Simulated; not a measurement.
The input:
Input:
```yaml
crystal:
  periodic: [false, false, false]
  atoms:
    - {symbol: C, position_ang: [0.00000000, 0.00000000, 0.00000000]}
basis:
  gaussian:
    orbitals: cc-pVTZ
total_charge: -1
magnetization: {spin_polarized: true, initial_magnetization: 3}
correlation: {method: mp2, electrons: outside_noble_gas}
accuracy: high
```

### Question
What does this run give for the MP2 correlation energy, total energy?

### Answer

- MP2 correlation energy = -0.0908 Eh
- total energy = -37.7870 Eh

cc-pVTZ has no diffuse functions, which anions such as C⁻ need, so these values are not converged with the basis.
